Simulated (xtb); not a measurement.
Here is a job for xtb.
```
$ xtb mol.xyz --gfn 0 --uhf 1 --json

# file mol.xyz
4

Br    -0.90210057     1.60547864     0.00874749
C     -0.00024609    -0.00644433     0.35123384
Br    -0.93921857    -1.58329200    -0.04978510
Br     1.84136133    -0.02108190    -0.01917391
```

What total energy does GFN0-xTB (xtb 6.7.1) give?

-12.9974 Eh

Estimate the partial charges in atom order that GFN0-xTB returns for this input.

Br1 -0.14, C2 0.41, Br3 -0.14, Br4 -0.14
